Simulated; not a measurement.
C2H8O2Si⁺, that is Si(OMe)2H2 with one electron fewer, relaxed as a doublet with UKS PBE0-D4/def2-SVP, starting from the PBE0-D4/def2-SVP geometry of the neutral singlet. Force threshold 0.02 eV/Å.

Start:

```
atom   x (Å)   y (Å)   z (Å)
 Si1  -1.097  -0.363   0.279
  O2   0.216  -0.565   1.270
  C3   0.910   0.482   1.891
  H4   0.228   1.187   2.404
  H5   1.514   1.059   1.169
  H6   1.591   0.060   2.646
  O7  -0.716   0.399  -1.143
  C8   0.093  -0.150  -2.146
  H9  -0.207  -1.182  -2.406
 H10   1.157  -0.171  -1.849
 H11   0.004   0.468  -3.053
 H12  -2.106   0.520   0.924
 H13  -1.587  -1.744   0.015
```

Estimate the energy that the relaxation releases and the steps that it takes.

11.8 kcal/mol, in 15 steps; 1.8 min on 4 threads of Intel Xeon on a shared host. The force fell under the threshold at step 14, but the optimiser went on. No frequencies were taken in this run, so the end may be a saddle point.

Does the start keep its bonding and symmetry?

By distances, no bond broke or formed. The bond that changes most is Si1–O7, from 1.66 to 1.70 Å (atoms count from 1). Point group C2 at the start, C2 at the end, both within 0.05 Å.

Predict the relaxed structure.


```csv
atom,x (Å),y (Å),z (Å)
Si1,-1.207,-0.400,0.307
O2,0.285,-0.440,1.114
C3,0.916,0.512,1.914
H4,0.242,1.313,2.250
H5,1.795,0.917,1.379
H6,1.328,-0.037,2.786
O7,-0.530,0.359,-1.051
C8,0.105,-0.174,-2.173
H9,-0.063,-1.254,-2.295
H10,1.182,0.071,-2.137
H11,-0.294,0.380,-3.049
H12,-2.157,0.548,0.914
H13,-1.602,-1.795,0.042
```
Bond lengths: 2 × O–Si 1.70 Å; 2 × C–O 1.39 Å; 6 × C–H 1.10 to 1.11 Å; 2 × H–Si 1.47 Å.
